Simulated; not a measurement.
Input:

Input:
```yaml
crystal:
  periodic: [false, false, false]
  atoms:
    - {symbol: Sc, position_ang: [0.27481377, -0.10347922, 0.27052579]}
    - {symbol: O, position_ang: [0.94161406, 0.30633831, -1.41932257]}
    - {symbol: H, position_ang: [0.99024011, 0.56062880, -2.33921172]}
    - {symbol: O, position_ang: [-1.48255231, -0.10265176, 0.88682468]}
    - {symbol: H, position_ang: [-2.43382323, -0.01705759, 0.91815310]}
basis:
  gaussian:
    orbitals: def2-TZVPD
hamiltonian:
  xc: {name: wB97X-V}
total_charge: -1
```

**Question.** What final total energy does it print?

**Answer.** -912.36704 Eh (wB97X-V/def2-TZVPD). The basis has 146 functions.

This state (charge -1, singlet) is run at the relaxed geometry of the species with charge 0 and multiplicity 2.
